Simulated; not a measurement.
Reaction (substitution at a C–B bond): `NB([SeH])CO` + `BN` → `BNCO` + `NB[SeH]`

Computed with an electronic-structure code on PBE0-D4/def2-TZVP structures; ΔE is electronic, products minus reactants. CBS: MP2 limit from def2 TZ/QZ plus the TZ coupled-cluster correction, frozen cores. This one scheme is used for every species. Functionals use def2-TZVPP. For Se outer-core shells are correlated without core-valence functions, which leaves a few kJ/mol of doubt a bond. Scalar relativity is left out up to krypton. One conformer a species, not always the lowest.

```csv
level,ΔE (kJ/mol),difference from CCSD(T)/CBS
PBE-D4,32.8,-0.9
r2SCAN-D4,33.7,0.0
PBE0-D4,32.8,-0.9
ωB97X-V,31.0,-2.7
PBE,30.1,-3.6
r2SCAN,32.9,-0.8
PBE0,30.4,-3.3
HF/def2-TZVPP,22.8,-10.9
SCS-MP2/def2-TZVPP,30.3,-3.4
CCSD/def2-TZVPP,31.3,-2.4
CCSD(T)/def2-TZVPP,31.8,-1.9
HF/def2-QZVPP,22.3,-11.4
MP2/def2-QZVPP,34.7,1.0
SCS-MP2/def2-QZVPP,31.3,-2.4
HF/CBS(def2),22.3,-11.4
CCSD/CBS(def2),33.2,-0.5
CCSD(T)/CBS,33.7,0
```

Largest T1 diagnostic among the species: 0.012.

The D4 term adds +4.2 kJ/mol with B3LYP and +2.4 kJ/mol with PBE0; it sums over pairs of atoms, weighted by their polarisabilities, and B3LYP, whose exchange is more repulsive, gets the larger term. In def2-TZVPP, CCSD(T) changes the Hartree–Fock value by +9.0 kJ/mol (the triples alone add +0.4 kJ/mol) and MP2 changes it by +11.0 kJ/mol.

B3LYP here is the variant with VWN-RPA as its local correlation; programs differ in this.

CCSD(T)/CBS has its own doubt, a few kJ/mol and more with outer-core shells, so smaller differences from it don't rank the levels.

Wall-clock times of runs on species here (6 to 11 atoms): PBE-D4/def2-TZVPP single point (4 runs), 0.7 to 2.8 s each on 2 to 4 threads; wB97X-V/def2-TZVPP single point (4 runs), 1.8 to 9 s each on 2 to 4 threads; MP2/def2-QZVPP single point (3 runs), 18 to 30 s each on 2 to 4 threads; PBE0-D4/def2-TZVP vibrational analysis (3 runs), 9 s to 1.9 min each on 2 threads. They ran on Arm Neoverse V1 or Arm Neoverse V2 (where recorded). Some hosts were shared, so the times are rough. The program was a development build.
